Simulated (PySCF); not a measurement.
Calculation: PBE-D3(BJ)/def2-TZVP // PBE-D3(BJ)/def2-SVP (PySCF). Isolated molecules, 0 K electronic values unless said otherwise. One relaxed conformer stands for a flexible species; it need not be the lowest. 

Reference species: [W(Cl)6] (neutral, multiplicity 1).

```yaml
HOMO: -7.85 eV
charge on the central atom (Mulliken): 0.88 e
mean_distance_from_the_central_atom_to_its_bonded_neighbours: 2.320 Å
coordination_number: 6
```

Changed species: [W(Cl)4(CH3)2] (2 of 6 Cl replaced by CH3; the reference has 0 of 6 Cl replaced by CH3).

Q: Give the shifts of the HOMO, charge on the central atom (Mulliken), mean distance from the central atom to its bonded neighbours and coordination number.

A: the HOMO rises by 0.73 eV, to -7.12 eV; the charge on the central atom (Mulliken) is nearly the same; the mean distance from the central atom to its bonded neighbours falls by 0.039 Å, to 2.281 Å; the coordination number hardly moves.
